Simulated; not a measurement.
Values are calculated unless marked as measured or tabulated.
Correlation energies from several functionals, in hartree. Species: Mn [Ar] 3d5 4s2; B4+ 1s1. Code: a radial shooting solver on a logarithmic mesh with Libxc functionals. Model: non-relativistic Kohn-Sham, PBE, spin-polarised, spherical densities, point nucleus. Every spin shell is full or empty, so the densities are truly spherical. Functionals are evaluated on that one density, not self-consistently.

PW92: Mn -2.0527; B4+ -0.040547
PZ: Mn -2.0420; B4+ -0.040752
PBEsol: Mn -1.2050; B4+ -0.0086896
LYP: Mn -1.0853; B4+ 0
P86: Mn -1.1917; B4+ 0.0041538
AM05: Mn -1.8799; B4+ -0.035391
B95: Mn -1.2340; B4+ 0
Tao-Mo: Mn -0.98264; B4+ 0

Timing: of two timed runs behind this, the shorter took 0.04 s of wall time and the longer 0.11 s, on one thread (processor not recorded).
